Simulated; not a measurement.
Computed with an electronic-structure code on PBE0-D4/def2-TZVP structures; ΔE is electronic, products minus reactants. CBS: MP2 limit from def2 TZ/QZ plus the TZ coupled-cluster correction, frozen cores. DFT in def2-TZVPP. def2 core potentials past Kr. For Sb outer-core shells are correlated without core-valence functions, which leaves a few kJ/mol of doubt a bond. Each species was taken in one conformer, which may not be the lowest.

Consider the isomerisation: `[CH3][Sb]1[NH]C[O]1` → `N[CH2][SbH][CH]=O`.

Problem. Is it downhill or uphill in electronic energy at CCSD(T)/CBS, and by how much? (Best estimate.)

Solution. The program gave: Uphill: ΔE = +0.93 eV.

Problem. What do these levels give: PBE0-D4, B2PLYP, PBE0, CCSD/def2-TZVPP, HF/def2-QZVPP, MP2/def2-QZVPP? (Best estimate.)

Solution. The calculation gave: PBE0-D4 0.80, B2PLYP 0.77, PBE0 0.80, CCSD/def2-TZVPP 0.81, HF/def2-QZVPP 0.74, MP2/def2-QZVPP 1.03 eV.

Largest T1 diagnostic among the species: 0.015.

In def2-TZVPP, CCSD(T) changes the Hartree–Fock value by +0.11 eV (the triples alone add −0.01 eV) and MP2 changes it by +0.24 eV. From PBE to PBE0 (25 % exact exchange), in def2-TZVPP and without D4, ΔE moves by +0.11 eV.

Wall times of runs on species here (11 atoms): PBE0-D4/def2-TZVPP single point (2 runs), 2.6 to 3.4 s each; CCSD(T)/def2-TZVPP single point (2 runs), 4.4 to 5.8 min each. They ran on 4 threads of Arm Neoverse V1 or Arm Neoverse V2. The hosts were shared with other jobs. The program was a development build.
